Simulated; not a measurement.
The numbers below are computed, except where a source is named.
Problem. The mean radii <r> (bohr) of the occupied orbitals of an atom or ion are listed with their occupations. Code: a radial shooting solver on a logarithmic mesh with Libxc functionals. Model: Dirac Kohn-Sham, Slater X-alpha with alpha = 0.706, spin-unpolarised, spherical densities, finite nucleus; Fermi nuclear charge, rms radius of each element as measured or else 0.836 A^(1/3) + 0.57 fm.

| orbital | occ. | <r> |
|---|---|---|
| 1s1/2 | 2 | 0.01221 |
| 2s1/2 | 2 | 0.05033 |
| 2p1/2 | 2 | 0.04024 |
| 2p3/2 | 4 | 0.05147 |
| 3s1/2 | 2 | 0.1315 |
| 3p1/2 | 2 | 0.1229 |
| 3p3/2 | 4 | 0.1429 |
| 3d3/2 | 4 | 0.1227 |
| 3d5/2 | 6 | 0.1285 |
| 4s1/2 | 2 | 0.2839 |
| 4p1/2 | 2 | 0.2807 |
| 4p3/2 | 4 | 0.3193 |
| 4d3/2 | 4 | 0.3131 |
| 4d5/2 | 6 | 0.3242 |
| 4f5/2 | 6 | 0.3072 |
| 4f7/2 | 8 | 0.3126 |
| 5s1/2 | 2 | 0.5779 |
| 5p1/2 | 2 | 0.5953 |
| 5p3/2 | 4 | 0.6768 |
| 5d3/2 | 4 | 0.7417 |
| 5d5/2 | 6 | 0.7698 |
| 6s1/2 | 2 | 1.279 |
| 6p1/2 | 2 | 1.430 |
| 6p3/2 | 4 | 1.721 |
| 5f5/2 | 6 | 1.139 |
| 7s1/2 | 2 | 3.913 |
| 5f7/2 | 5 | 1.193 |

Name the element and its charge. Open shells, if any, fill j = l - 1/2 first.

Solution. Z = 99, einsteinium, charge 0: Es in [Rn] 5f11 7s2. The 1s radius gives Z: for a bare nucleus <r> = (2 gamma + 1)/(2Z) with gamma = sqrt(1 - (Z/c)^2), 0.01203 bohr for Z = 99, and screening makes it slightly larger (0.01221 here). The occupations add up to 99, and the charge is Z minus that.

Cost: the calculation behind this needed 0.22 s (wall time) on one thread (processor not recorded).
